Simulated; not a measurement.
A made-up structure of C2H6BN, closed shell:

B1  (0.238, -0.015, -0.182)
C2  (-0.857, 1.027, -0.528)
C3  (0.299, -0.828, 1.065)
N4  (1.029, -0.292, -1.152)
H5  (-0.576, 1.985, -0.885)
H6  (-1.879, 0.745, -0.514)
H7  (-0.663, -1.314, 1.250)
H8  (1.085, -1.581, 0.991)
H9  (0.497, -0.184, 1.927)
H10  (0.923, 0.372, -1.927)
(Å)

It is relaxed with PBE-D4/def2-SVP and then PBE0-D4/def2-TZVP. Atoms count as bonded within 1.22 times the sum of their covalent radii (H–H: 0.88 Å). The end point is not checked to be a true minimum.

Problem. Does its bonding change? (A judgement: the text doesn't fix the answer.)

Solution. By the calculation: Yes. Formed: C2–N4; broken: none.

Where it ends: The first stage lowers the energy by 2.86 eV in 15 steps. It ends as C₂H₆BN ([CH3][B]1[CH2][NH]1):
```
10
angstrom
B 0.0733 -0.0686 0.0109
C -0.7317 1.0115 -0.7857
C 0.3752 -0.9195 1.2686
N 0.4135 0.2241 -1.2594
H -0.5623 2.0784 -0.6373
H -1.6981 0.7881 -1.2388
H -0.5068 -1.5021 1.5513
H 1.2141 -1.6047 1.1334
H 0.5934 -0.2683 2.1205
H 0.9254 0.1754 -2.1197
```

Labels in which every atom is bracketed show which atoms are joined, not bond orders.

For scale, one of the runs: PBE0-D4/def2-TZVP relaxation, 160 basis functions, launched by `dft run in.yaml --threads 2 --pin off --events-out ev --progress --plain --max-ram 4352MiB`. Hardware: 2 CPU threads of an Arm Neoverse V2, shared host. Wall time about 22 s.
